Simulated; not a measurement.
`CO[BH][ZnH]` + HCl → `Cl[BH][ZnH]` + CH₃OH at 600 K and 1 bar (ligand exchange at a B–O bond).

Gas-phase electronic energies from the program, PBE0-D4/def2-TZVP geometries. CBS: MP2 limit from def2 TZ/QZ plus the TZ coupled-cluster correction, frozen cores. This one scheme is used for every species. Scalar relativity is left out up to krypton. One conformer a species, not always the lowest.

| species | CCSD(T)/CBS energy (Eh) | H − E (kJ/mol) | S (J/(mol·K)) |
| --- | --- | --- | --- |
| `CO[BH][ZnH]` | -1919.39909 | 212.8 | 401.0 |
| HCl | -460.38127 | 35.4 | 207.2 |
| `Cl[BH][ZnH]` | -2264.14522 | 88.3 | 351.9 |
| CH₃OH | -115.61712 | 163.6 | 277.3 |

H − E and S are ideal-gas, rigid-rotor, harmonic terms from PBE0-D4/def2-TZVP, for one conformer and one mirror image of each species. 1 Eh = 2625.50 kJ/mol, R = 8.31446 J/(mol·K).

**Question.** By hand: ΔE, ΔH, ΔS and ΔG.

**Answer.** ΔE = (-2264.14522) + (-115.61712) − (-1919.39909) − (-460.38127) = 0.01802 Eh = 47.3 kJ/mol. Δ(H − E) = 88.3 + 163.6 − 212.8 − 35.4 = 3.7, so ΔH = 51.0 kJ/mol. ΔS = 351.9 + 277.3 − 401.0 − 207.2 = 21.0 J/(mol·K). ΔG = 51.0 − 600 × (21.0)/1000 = 38.4 kJ/mol.

**Question.** By hand: the equilibrium constant, and the temperature at which ΔG would vanish if ΔH and ΔS stayed fixed.

**Answer.** log₁₀ K = −ΔG/(RT ln 10) = -3.3. ΔG = 0 at ΔH/ΔS = 2429 K.

ΔH outweighs TΔS. A doubt of 5 kJ/mol in ΔE shifts log₁₀ K by 0.4 here. Other conformers and mirror images would add mixing entropy, several J/(mol·K) or more a flexible species. These are equilibria of isolated gas molecules and say nothing of rates. Largest T1 diagnostic: 0.016 (customary marks: 0.02 for closed shells, 0.045 for open ones).

Wall-clock times of runs on species here (2 to 9 atoms): PBE0-D4/def2-TZVP relaxation (4 runs), 0.65 to 32 s each; PBE0-D4/def2-TZVP vibrational analysis (4 runs), 1.5 to 85 s each. They ran on 2 to 4 threads of Arm Neoverse V1 or Arm Neoverse V2 (where recorded). Some hosts were shared with other jobs. The program was a development build.
